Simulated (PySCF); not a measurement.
B2(mu-H)2(H)4 (B2H6), SMILES B.B (of the two monomers; the molecule is their bridged dimer), neutral, multiplicity 1.

Coordinates come from a B3LYP-D3(BJ)/def2-TZVP optimisation. The isomer is the one that the SMILES or the coordinates give; other isomers of the formula were not compared.

Calculation: M06-2X/def2-TZVPD run with PySCF.

Symmetry labels are those of the subgroup D2h that the program uses (full group D2h).

Question: List the valence orbital energies around the gap with their symmetry. (An estimate is asked for; the answer gives what the named calculation found.)

Answer: 
```csv
orbital,symmetry,energy (eV)
HOMO−7,Ag,-191.97
HOMO−6,B1u,-191.95
HOMO−5,Ag,-20.41
HOMO−4,B1u,-14.50
HOMO−3,B3u,-13.20
HOMO−2,B2u,-12.34
HOMO−1,Ag,-11.80
HOMO,B3g,-10.55
LUMO,B2g,-0.01
LUMO+1,Ag,0.18
LUMO+2,B1u,0.72
LUMO+3,Ag,1.79
```
